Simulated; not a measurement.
One change: `CC1=CC(C)=[O+][Ti-]([OH])([OH])([OH])[O]1` becomes `CC1=CC(C)=[O+][B-](Cl)(Cl)O1`.

PBE0-D4/def2-TZVP geometries, multiplicity 1. Each molecule was computed in one conformer, which needn't be the lowest.

Scalar relativity is left out up to krypton.

```csv
property,`CC1=CC(C)=[O+][Ti-]([OH])([OH])([OH])[O]1`
size of the dipole moment (ωB97M-V/def2-TZVPP) / D,3.43
HOMO–LUMO gap (ωB97M-V/def2-TZVPP) / eV,9.64
HOMO energy (ωB97M-V/def2-TZVPP) / eV,-9.32
size of the dipole moment (B3LYP/def2-TZVPP) / D,3.45
HOMO–LUMO gap (PBE0/def2-TZVPP) / eV,5.45
HOMO–LUMO gap (PBE/def2-TZVPP) / eV,3.48
```

**Question.** What does the change do to each property? (Estimate.)

**Answer.** The program gave:
```csv
property,`CC1=CC(C)=[O+][B-](Cl)(Cl)O1`,shift
size of the dipole moment (ωB97M-V/def2-TZVPP) / D,7.61,4.18
HOMO–LUMO gap (ωB97M-V/def2-TZVPP) / eV,9.45,-0.19
HOMO energy (ωB97M-V/def2-TZVPP) / eV,-9.93,-0.61
size of the dipole moment (B3LYP/def2-TZVPP) / D,7.55,4.10
HOMO–LUMO gap (PBE0/def2-TZVPP) / eV,5.11,-0.34
HOMO–LUMO gap (PBE/def2-TZVPP) / eV,2.93,-0.55
```

With PBE0 the HOMO falls by 0.48 eV and the LUMO falls by 0.82 eV, so the gap narrows by about 0.34 eV. PBE moves the HOMO by -0.26 eV and ωB97M-V by -0.61 eV. Dipoles are sizes alone; their direction can turn.

B3LYP here is the variant with VWN-RPA as its local correlation; programs differ in this.

Positive LUMOs are unbound, so they and the gaps depend on the basis.

Wall times of runs on species here (17 to 21 atoms): PBE0-D4/def2-TZVPP single point (2 runs), 6.5 to 12 s each; B97M-V/def2-TZVPP single point (2 runs), 8.5 to 15 s each; wB97M-V/def2-TZVPP single point (2 runs), 11 to 15 s each; PBE0-D4/def2-TZVP relaxation (2 runs), 31 to 68 s each. They ran on one NVIDIA H100 GPU, with 4 to 5 threads of AMD EPYC 7R13 (where recorded). Some hosts and some GPUs were shared, and the program was a development build.
